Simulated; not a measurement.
Basis sets compared for MnCl tetrapyrazinoporphyrazine (C24H8ClMnN16). The state is a quintet with charge 0. Geometry PBE-D4/def2-SVP. The program on 2 threads of AMD EPYC 7R13 on a shared host and a share (18 GiB) of an NVIDIA H100 80GB HBM3; times are rough, and most runs start from earlier orbitals.

```xyz
50

C    -1.554    5.505    2.980
C    -2.863    5.206    2.511
N    -3.153    4.118    1.783
C    -2.087    3.341    1.551
C    -0.787    3.638    2.017
N    -0.490    4.727    2.738
C     0.085    2.557    1.555
N     1.381    2.509    1.810
C     2.166    1.538    1.380
N     1.819    0.431    0.623
C     2.949   -0.335    0.390
N     3.041   -1.464   -0.289
C     2.007   -2.041   -0.875
N     0.689   -1.617   -0.892
C    -0.071   -2.516   -1.621
N    -1.367   -2.471   -1.871
C    -2.153   -1.501   -1.441
N    -1.808   -0.398   -0.678
C    -2.936    0.373   -0.452
N    -3.027    1.502    0.228
C    -1.993    2.082    0.810
N    -0.677    1.652    0.836
C    -4.077   -0.265   -1.111
N    -5.358    0.122   -1.166
C    -6.133   -0.720   -1.863
C    -5.640   -1.900   -2.486
N    -4.356   -2.279   -2.433
C    -3.588   -1.438   -1.730
C     0.807   -3.582   -2.109
N     0.516   -4.655   -2.856
C     1.583   -5.424   -3.110
C     2.892   -5.124   -2.641
N     3.179   -4.045   -1.901
C     2.107   -3.284   -1.643
C     4.095    0.316    1.029
N     5.380   -0.057    1.062
C     6.157    0.791    1.749
C     5.664    1.971    2.373
N     4.378    2.343    2.330
C     3.605    1.488    1.648
H    -1.383    6.421    3.573
H    -3.697    5.891    2.744
H    -7.203   -0.465   -1.948
H    -6.333   -2.551   -3.048
H     1.416   -6.330   -3.719
H     3.729   -5.800   -2.889
H     7.231    0.544    1.821
H     6.360    2.629    2.922
Mn   -0.045   -0.128    0.207
Cl   -0.457   -1.304    2.107
```

The 6-31G sets use Cartesian d functions. B3LYP takes the VWN-RPA correlation. Single mean-field runs in 6-31G, def2-SVP, def2-mTZVP are fitted with def2-universal-jkfit.

Binding counts from free atoms (C triplet, N quartet, H doublet, Mn sextet, Cl doublet) in the same basis, without a counterpoise term.

| level | functions | energy (Eh) | HOMO (eV) | LUMO (eV) | binding per atom (eV) | wall time |
| --- | --- | --- | --- | --- | --- | --- |
| r2SCAN-D4/def2-mTZVP | 839 | -3406.3586 | -5.81 | -4.62 | 5.46 | 19 s |
| B3LYP-D4/6-31G | 418 | -3406.1661 | -6.44 | -4.17 | 5.22 | 12 s |

(1) Estimate the rows for r2SCAN-D4/def2-SVP (with forces), B3LYP-D4/def2-SVP.

Answers

(1) 
```
                           level  functions  energy (Eh)  HOMO (eV)  LUMO (eV)  binding per atom (eV)  wall time
r2SCAN-D4/def2-SVP (with forces)        649   -3404.2155      -5.71      -4.58                   5.62       18 s
               B3LYP-D4/def2-SVP        649   -3405.3203      -6.26      -4.07                   5.61       14 s
```
